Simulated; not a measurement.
Values are calculated unless marked as measured or tabulated.
Species: Lu3+. Configuration: [Xe] 4f12 6s2 (not the ground configuration). Code: a radial shooting solver on a logarithmic mesh with Libxc functionals. Model: Dirac Kohn-Sham, PBE, spin-unpolarised, spherical densities, finite nucleus; open shells fill j = l - 1/2 first; Fermi nuclear charge, rms radius 5.37 fm.

Radial electron density D(r) = 4 pi r^2 rho(r):

r (bohr),D(r) (e/bohr)
0.0009537,6.054
0.00111,7.684
0.001282,9.596
0.001493,12.08
0.001738,15.14
0.002007,18.64
0.002336,23.07
0.002698,28.04
0.003141,34.15
0.003628,40.77
0.004223,48.59
0.004916,57.12
0.005678,65.62
0.00661,74.64
0.007634,82.75
0.008887,90.20
0.01035,95.82
0.01195,98.91
0.01391,99.49
0.01606,97.65
0.0187,93.99
0.02177,90.10
0.02514,88.07
0.02927,89.59
0.0338,95.49
0.03935,105.8
0.04545,117.0
0.05291,126.1
0.06159,128.4
0.07113,122.7
0.08281,111.4
0.09564,101.7
0.1113,98.95
0.1296,105.4
0.1497,114.2
0.1743,115.9
0.2013,104.4
0.2343,82.40
0.2706,63.69
0.315,56.45
0.3667,61.22
0.4235,67.00
0.493,64.80
0.5694,53.90
0.6629,39.10
0.7717,27.18
0.8912,20.20
1.037,15.65
1.198,12.01
1.395,8.217
1.624,5.012
1.875,3.019
2.183,1.924
2.521,1.390
2.935,0.9529
3.39,0.5641
3.946,0.2530
4.594,0.08405
5.306,0.02137
6.177,0.003396
7.133,0.0003914

D(r) has 4 maxima, at r = 0.0133, 0.0597, 0.165, 0.444 bohr, and minima at 0.0258, 0.108, 0.315 bohr, inside which lie 2.02, 11.15, 29.73 electrons.

Time and hardware: the run behind this took 0.21 s of wall time on one thread (processor not recorded).
